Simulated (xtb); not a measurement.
C$_{2}$H$_{3}$, charge +1, singlet, from a rough starting geometry (a state made from the parent by changing its charge); GFN2-xTB (xtb 6.7.1).

The xtb input:
```
$ xtb mol.xyz --gfn 2 --chrg 1 --opt vtight --json

# file mol.xyz
5

C      0.77300774    -0.09321750     0.01303247
C     -0.42828268     0.03388656    -0.01416154
H      1.87863981    -0.25531085     0.02750232
H     -1.01321588     1.04534154    -0.05271225
H     -1.23710225    -0.69962814    -0.03728354
```

What does xtb print? Leave out banner, timings and long lists.


```
   ID    Z sym.   atoms
    1    6 C      1, 2
    2    1 H      3-5

           -------------------------------------------------
          |                Calculation Setup                |
           -------------------------------------------------

           -------------------------------------------------
          |                 G F N 2 - x T B                 |
           -------------------------------------------------

          ...................................................
          :                      SETUP                      :
          :.................................................:
          :  # basis functions                  11          :
          :  # atomic orbitals                  11          :
          :  # shells                            7          :
          :  # electrons                        10          :
          :  max. iterations                   250          :
          :  Hamiltonian                  GFN2-xTB          :
          :  restarted?                      false          :
          :  GBSA solvation                  false          :
          :  PC potential                    false          :
          :  electronic temp.          300.0000000     K    :
          :  accuracy                    1.0000000          :
          :  -> integral cutoff          0.2500000E+02      :
          :  -> integral neglect         0.1000000E-07      :
          :  -> SCF convergence          0.1000000E-05 Eh   :
          :  -> wf. convergence          0.1000000E-03 e    :
          :  Broyden damping             0.4000000          :
          :  net charge                          1          :
          :  unpaired electrons                  0          :
          ...................................................

 iter      E             dE          RMSdq      gap      omega  full diag
   1     -5.3271026 -0.532710E+01  0.988E+00    4.31       0.0  T
   2     -5.3224701  0.463248E-02  0.585E+00    3.91       1.0  T
   3     -5.2241535  0.983166E-01  0.498E+00    4.53       1.0  T
   4     -5.3409301 -0.116777E+00  0.399E-01    3.86       1.0  T
   5     -5.3411054 -0.175253E-03  0.129E-01    3.85       1.0  T
   6     -5.3411149 -0.955741E-05  0.307E-02    3.86       1.5  T
   7     -5.3411170 -0.208133E-05  0.966E-03    3.86       4.6  T
   8     -5.3411170 -0.102445E-08  0.410E-03    3.86      10.9  T
   9     -5.3411171 -0.852391E-07  0.112E-03    3.86      39.8  T
  10     -5.3411171 -0.710289E-08  0.104E-04    3.86     429.6  T
  11     -5.3411171 -0.317701E-11  0.548E-05    3.86     815.5  T

   *** convergence criteria satisfied after 11 iterations ***

         :::::::::::::::::::::::::::::::::::::::::::::::::::::
         ::                     SUMMARY                     ::
         :::::::::::::::::::::::::::::::::::::::::::::::::::::
         :: total energy              -5.196063670005 Eh    ::
         :: gradient norm              0.103783392397 Eh/a0 ::
         :: HOMO-LUMO gap              3.859158252102 eV    ::
         ::.................................................::
         :: SCC energy                -5.341117091029 Eh    ::
         :: -> isotropic ES            0.136739340274 Eh    ::
         :: -> anisotropic ES         -0.029368904204 Eh    ::
         :: -> anisotropic XC          0.016117191970 Eh    ::
         :: -> dispersion             -0.000676517839 Eh    ::
         :: repulsion energy           0.145053421025 Eh    ::
         :: add. restraining           0.000000000000 Eh    ::
         :: total charge               1.000000000000 e     ::
         :::::::::::::::::::::::::::::::::::::::::::::::::::::

      -----------------------------------------------------------
     |                   =====================                   |
     |                        A N C O P T                        |
     |                   =====================                   |
[...]
 * total energy  :    -5.1960637 Eh     change       -0.1158273E-10 Eh
 * total energy  :    -5.1998082 Eh     change       -0.3744579E-02 Eh
 * total energy  :    -5.2001222 Eh     change       -0.3139681E-03 Eh
 * total energy  :    -5.1999498 Eh     change        0.1724484E-03 Eh
 * total energy  :    -5.2002236 Eh     change       -0.2738619E-03 Eh
 * total energy  :    -5.2002372 Eh     change       -0.1361513E-04 Eh
 * total energy  :    -5.2002649 Eh     change       -0.2763250E-04 Eh
 * total energy  :    -5.2002753 Eh     change       -0.1044444E-04 Eh
 * total energy  :    -5.2002797 Eh     change       -0.4413210E-05 Eh
 * total energy  :    -5.2002829 Eh     change       -0.3117495E-05 Eh
 * total energy  :    -5.2002833 Eh     change       -0.4049754E-06 Eh
 * total energy  :    -5.2002833 Eh     change       -0.2401616E-07 Eh
   *** GEOMETRY OPTIMIZATION CONVERGED AFTER 12 ITERATIONS ***
         :: total energy              -5.200283282801 Eh    ::
[...]
         :: -> anisotropic ES         -0.029001184434 Eh    ::
         :: -> anisotropic XC          0.015662314425 Eh    ::
         :: -> dispersion             -0.000677602098 Eh    ::
         :: repulsion energy           0.140720205358 Eh    ::
         :: add. restraining           0.000000000000 Eh    ::
         :: total charge               1.000000000000 e     ::
         :::::::::::::::::::::::::::::::::::::::::::::::::::::

           -------------------------------------------------
          |                Property Printout                |
           -------------------------------------------------

    * Orbital Energies and Occupations

         #    Occupation            Energy/Eh            Energy/eV
      -------------------------------------------------------------
         1        2.0000           -0.9351863             -25.4477
         2        2.0000           -0.8470006             -23.0481
         3        2.0000           -0.7937088             -21.5979
         4        2.0000           -0.7815154             -21.2661
         5        2.0000           -0.7520542             -20.4644 (HOMO)
         6                         -0.6160127             -16.7626 (LUMO)
         7                         -0.4994158             -13.5898
         8                         -0.1959127              -5.3311
         9                         -0.0438049              -1.1920
        10                         -0.0238068              -0.6478
        11                          0.7768872              21.1402
      -------------------------------------------------------------
                  HL-Gap            0.1360414 Eh            3.7019 eV
             Fermi-level           -0.6840334 Eh          -18.6135 eV

     #   Z          covCN         q      C6AA      α(0)
     1   6 C        1.907     0.127    27.986     8.544
     2   6 C        2.827    -0.027    28.668     8.774
     3   1 H        0.926     0.255     0.857     1.447
     4   1 H        0.923     0.322     0.648     1.258
     5   1 H        0.923     0.323     0.645     1.256

 Mol. C6AA /au·bohr⁶  :        173.598338
 Mol. C8AA /au·bohr⁸  :       4361.795920
 Mol. α(0) /au        :         21.279332

Wiberg/Mayer (AO) data.
largest (>0.10) Wiberg bond orders for each atom

 ---------------------------------------------------------------------------
     #   Z sym  total        # sym  WBO       # sym  WBO       # sym  WBO
 ---------------------------------------------------------------------------
     1   6 C    3.697 --     2 C    2.535     3 H    0.913     5 H    0.125
                             4 H    0.124
     2   6 C    3.983 --     1 C    2.535     4 H    0.721     5 H    0.719
     3   1 H    0.935 --     1 C    0.913
     4   1 H    0.896 --     2 C    0.721     1 C    0.124
     5   1 H    0.896 --     2 C    0.719     1 C    0.125
 ---------------------------------------------------------------------------

Topologies differ in total number of bonds
Writing topology from bond orders to xtbtopo.mol

molecular dipole:
                 x           y           z       tot (Debye)
 q only:       -0.254       0.042      -0.035
   full:       -0.279       0.045      -0.037       0.725
molecular quadrupole (traceless):
                xx          xy          yy          xz          yz          zz
 q only:        5.381      -0.954      -1.356       0.220      -0.110      -4.025
  q+dip:        8.191      -1.441      -1.964       0.329      -0.172      -6.227
   full:        6.020      -0.994      -1.010       0.258      -0.156      -5.009

optimized geometry written to: xtbopt.xyz

           -------------------------------------------------
          | TOTAL ENERGY               -5.200283282801 Eh   |
          | GRADIENT NORM               0.001574421756 Eh/α |
          | HOMO-LUMO GAP               3.701875587261 eV   |
           -------------------------------------------------

normal termination of xtb
```
